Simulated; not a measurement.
Start from `N[SiH](F)[CH2][AlH2]` and change one atom or group to get `N[SiH](F)CO`.

PBE0-D4/def2-TZVP geometries, multiplicity 1. Each molecule was computed in one conformer, which needn't be the lowest. `N[SiH](F)[CH2][AlH2]` holds a close contact that its SMILES doesn't draw: Al···F 2.03 Å.

```json
{"property": "size of the dipole moment (B3LYP/def2-TZVPP) / D", "`N[SiH](F)[CH2][AlH2]`": "3.50"}
{"property": "LUMO energy (PBE0/def2-TZVPP) / eV", "`N[SiH](F)[CH2][AlH2]`": "-0.13"}
{"property": "HOMO energy (ωB97M-V/def2-TZVPP) / eV", "`N[SiH](F)[CH2][AlH2]`": "-9.72"}
{"property": "HOMO energy (B3LYP/def2-TZVPP) / eV", "`N[SiH](F)[CH2][AlH2]`": "-7.30"}
{"property": "HOMO–LUMO gap (PBE/def2-TZVPP) / eV", "`N[SiH](F)[CH2][AlH2]`": "5.38"}
{"property": "size of the dipole moment (ωB97M-V/def2-TZVPP) / D", "`N[SiH](F)[CH2][AlH2]`": "3.52"}
```

Task: Give the same properties after the change, and the shifts. (An estimate is asked.)

Result: the program gave:
```csv
property,`N[SiH](F)CO`,shift
size of the dipole moment (B3LYP/def2-TZVPP) / D,2.01,-1.49
LUMO energy (PBE0/def2-TZVPP) / eV,0.47,0.60
HOMO energy (ωB97M-V/def2-TZVPP) / eV,-10.29,-0.57
HOMO energy (B3LYP/def2-TZVPP) / eV,-7.58,-0.28
HOMO–LUMO gap (PBE/def2-TZVPP) / eV,5.92,0.54
size of the dipole moment (ωB97M-V/def2-TZVPP) / D,1.99,-1.53
```

With PBE0 the HOMO falls by 0.31 eV and the LUMO rises by 0.60 eV, so the gap widens by about 0.91 eV. PBE moves the HOMO by -0.04 eV and ωB97M-V by -0.57 eV. Dipoles are sizes alone; their direction can turn.

B3LYP here is the variant with VWN-RPA as its local correlation; programs differ in this.

Positive LUMOs are unbound, so they and the gaps depend on the basis.

Wall-clock times of runs on species here (11 to 12 atoms): PBE0-D4/def2-TZVPP single point (2 runs), 1.3 s each; B97M-V/def2-TZVPP single point, 3.4 s; wB97M-V/def2-TZVPP single point (2 runs), 4.3 s each; PBE0-D4/def2-TZVP relaxation (2 runs), 16 to 17 s each; PBE0-D4/def2-TZVP vibrational analysis, 67 s. They ran on 4 threads of AMD EPYC 9R45. The hosts were shared, so the times are rough. The program was a development build.
